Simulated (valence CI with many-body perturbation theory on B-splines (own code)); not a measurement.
## Level structure of Rf LXV

Computed by configuration interaction combined with many-body perturbation theory (CI+MBPT): four valence electrons over a frozen Dirac-Fock core [Kr], radial functions for each j: 7 s, 7 p, 8 d, 6 f, 4 g, 1 h, with the one-electron correlation potential Σ1, the two-electron term Σ2, the three-electron term Σ3, Breit, model QED; selected CI, second order for the rest, scaled by the run's own slope (own B-spline code, finite nucleus).

The last digits are not significant, and no measured levels were compared; by estimate large intervals hold to a few tenths of a per cent, small ones and those within an open d or f shell to about a per cent. Excitations out of the core, of the other parity, are not computed and may begin above about 224 eV (a cautious bound); beyond it only levels of the ground parity were kept, without lifetimes.

Levels 1 to 33 of 33, with energies above the lowest level, (4d3/2^4) J=0. "Leading %" is the weight of the configuration and term that name the level; weights of strongly mixed levels are sums over their largest components and can fall short. In the jj column 3d3/2^4 stands for four electrons in 3d with j = 3/2.

| No. | Configuration | Term | J | E (Ry) | Leading % | Second component | g | Leading jj |
| --- | --- | --- | --- | --- | --- | --- | --- | --- |
| 1 | 4d4 | 3P | 0 | 0.000 | 62 | 22 % 4d4 5D |  | 4d3/2^4 (100 %) |
| 2 | 4d4 | 5D | 1 | 7.590 | 52 | 48 % 4d4 3P | 1.491 | 4d3/2^3 4d5/2 (100 %) |
| 3 | 4d4 | 1G | 4 | 8.175 | 27 | 27 % 4d4 3F | 1.046 | 4d3/2^3 4d5/2 (100 %) |
| 4 | 4d4 | 5D | 2 | 8.355 | 22 | 22 % 4d4 1D | 1.164 | 4d3/2^3 4d5/2 (99 %) |
| 5 | 4d4 | 3F | 3 | 8.484 | 32 | 20 % 4d4 3G | 1.085 | 4d3/2^3 4d5/2 (99 %) |
| 6 | 4d4 | 5D | 2 | 15.554 | 62 | 15 % 4d4 3P | 1.353 | 4d3/2^2 4d5/2^2 (99 %) |
| 7 | 4d4 | 5D | 0 | 15.594 | 68 | 25 % 4d4 1S |  | 4d3/2^2 4d5/2^2 (100 %) |
| 8 | 4d4 | 3H | 4 | 15.759 | 41 | 30 % 4d4 5D | 1.127 | 4d3/2^2 4d5/2^2 (100 %) |
| 9 | 4d4 | 5D | 3 | 15.830 | 47 | 25 % 4d4 3G | 1.195 | 4d3/2^2 4d5/2^2 (99 %) |
| 10 | 4d4 | 3H | 5 | 16.009 | 65 | 35 % 4d4 3G | 1.081 | 4d3/2^2 4d5/2^2 (100 %) |
| 11 | 4d4 | 1I | 6 | 16.173 | 57 | 43 % 4d4 3H | 1.060 | 4d3/2^2 4d5/2^2 (100 %) |
| 12 | 4d4 | 3D | 1 | 16.263 | 47 | 37 % 4d4 3P | 1.015 | 4d3/2^2 4d5/2^2 (99 %) |
| 13 | 4d4 | 3F | 3 | 16.354 | 45 | 25 % 4d4 3G | 1.032 | 4d3/2^2 4d5/2^2 (100 %) |
| 14 | 4d4 | 3G | 4 | 16.439 | 49 | 42 % 4d4 1G | 1.031 | 4d3/2^2 4d5/2^2 (100 %) |
| 15 | 4d4 | 3F | 2 | 16.508 | 35 | 29 % 4d4 3P | 1.060 | 4d3/2^2 4d5/2^2 (99 %) |
| 16 | 4d4 | 3F | 2 | 17.087 | 56 | 27 % 4d4 3P | 0.950 | 4d3/2^2 4d5/2^2 (99 %) |
| 17 | 4d4 | 3F | 4 | 17.319 | 64 | 32 % 4d4 1G | 1.164 | 4d3/2^2 4d5/2^2 (100 %) |
| 18 | 4d4 | 1D | 2 | 17.952 | 55 | 21 % 4d4 3P | 1.072 | 4d3/2^2 4d5/2^2 (99 %) |
| 19 | 4d4 | 1S | 0 | 18.782 | 61 | 38 % 4d4 3P |  | 4d3/2^2 4d5/2^2 (98 %) |
| 20 | 4d4 | 5D | 4 | 23.758 | 44 | 23 % 4d4 3H | 1.183 | 4d3/2 4d5/2^3 (99 %) |
| 21 | 4d4 | 5D | 3 | 23.795 | 40 | 37 % 4d4 3F | 1.241 | 4d3/2 4d5/2^3 (99 %) |
| 22 | 4d4 | 3D | 1 | 24.032 | 40 | 31 % 4d4 3P | 1.088 | 4d3/2 4d5/2^3 (99 %) |
| 23 | 4d4 | 3G | 5 | 24.141 | 65 | 35 % 4d4 3H | 1.131 | 4d3/2 4d5/2^3 (100 %) |
| 24 | 4d4 | 3H | 6 | 24.176 | 57 | 43 % 4d4 1I | 1.085 | 4d3/2 4d5/2^3 (100 %) |
| 25 | 4d4 | 3F | 2 | 24.490 | 45 | 34 % 4d4 3P | 1.045 | 4d3/2 4d5/2^3 (99 %) |
| 26 | 4d4 | 3D | 3 | 24.582 | 37 | 27 % 4d4 1F | 1.081 | 4d3/2 4d5/2^3 (100 %) |
| 27 | 4d4 | 1S | 0 | 24.897 | 61 | 34 % 4d4 3P |  | 4d3/2 4d5/2^3 (98 %) |
| 28 | 4d4 | 3P | 1 | 25.248 | 84 | 12 % 4d4 3D | 1.367 | 4d3/2 4d5/2^3 (100 %) |
| 29 | 4d4 | 3F | 3 | 25.272 | 61 | 34 % 4d4 1F | 1.053 | 4d3/2 4d5/2^3 (100 %) |
| 30 | 4d4 | 1G | 4 | 25.292 | 59 | 25 % 4d4 3F | 1.050 | 4d3/2 4d5/2^3 (99 %) |
| 31 | 4d4 | 1D | 2 | 25.416 | 48 | 27 % 4d4 3P | 1.115 | 4d3/2 4d5/2^3 (98 %) |
| 32 | 4d4 | 3F | 4 | 32.250 | 45 | 20 % 4d4 1G | 1.175 | 4d5/2^4 (100 %) |
| 33 | 4d4 | 3P | 2 | 32.659 | 28 | 27 % 4d4 1D | 1.158 | 4d5/2^4 (99 %) |

The ionisation energy to 4d3 2D_3/2 of the next ion comes out as 4490.8 eV (NIST: 4489 ± 24 eV (theoretical)). All 33 levels together are meant to be complete up to 16.485 Ry.

The run behind this needed 44 s of wall time on one thread of Intel Xeon at 2.3 GHz. The host was shared with other jobs, which can slow a run.
